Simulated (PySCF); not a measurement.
AlMe2(OAc), C4H9AlO2.
SMILES: `CC1[O][Al]([CH3])([CH3])<-[O]=1`

The closed-shell ground state was solved at several levels (PySCF, density fitting, gas phase, non-relativistic). Geometry: PBE0-D3(BJ)/def2-SVP, one conformer, isolated molecule.

```json
{"level": "CAM-B3LYP/def2-SVPD", "basis functions": "222", "total energy (Eh)": "-550.4182", "HOMO (eV)": "-8.97", "LUMO (eV)": "0.60", "gap (eV)": "9.57", "dipole (D)": "2.07"}
{"level": "PBE0/pcSseg-1 (pcSseg-2 on Al)", "basis functions": "190", "total energy (Eh)": "-550.3582", "HOMO (eV)": "-7.57", "LUMO (eV)": "-0.46", "gap (eV)": "7.11", "dipole (D)": "2.05"}
{"level": "B3LYP/pcSseg-1 (pcSseg-2 on Al)", "basis functions": "190", "total energy (Eh)": "-550.8582", "HOMO (eV)": "-7.34", "LUMO (eV)": "-0.73", "gap (eV)": "6.61", "dipole (D)": "2.06"}
```

**Question.** Estimate the row for PBE/pcSseg-1 (pcSseg-2 on Al), a basis of 190 functions; the other rows only guide the guess.

**Answer.** Total energy -550.3178 Eh, HOMO -6.29 eV, LUMO -1.50 eV, gap 4.79 eV, dipole 1.90 D.

**Question.** Over all these levels, which gives the widest orbital gap and which the narrowest?

**Answer.** CAM-B3LYP/def2-SVPD (range-separated hybrid) has the widest, 9.57 eV, and PBE/pcSseg-1 (pcSseg-2 on Al) (GGA) the narrowest, 4.79 eV. Functional and basis both differ between the two, so the spread mixes both effects.

**Question.** In the pcSseg-1 (pcSseg-2 on Al) basis, how does the gap go with the fixed share of exact exchange?

**Answer.** PBE (0 %) 4.79 eV; B3LYP (20 %) 6.61 eV; PBE0 (25 %) 7.11 eV. Each rise in the share widens the gap here.

**Question.** How far do the dipole and the HOMO energy spread over the levels?

**Answer.** The dipole runs from 1.90 to 2.07 D (mean 2.02 D) and the HOMO from -8.97 to -6.29 eV.

Wall-clock times with 16 atoms in the input: B3LYP/pcSseg-1 Al:pcSseg-2 NMR shielding, 21 s; PBE0/pcSseg-1 Al:pcSseg-2 NMR shielding, 30 s; PBE/pcSseg-1 Al:pcSseg-2 NMR shielding, 32 s; TDDFT CAM-B3LYP/def2-SVPD, 56 s. They ran on one thread of Intel Xeon Platinum 8488C. Each time covers all that its run computed. The hosts were shared, so the times are rough.
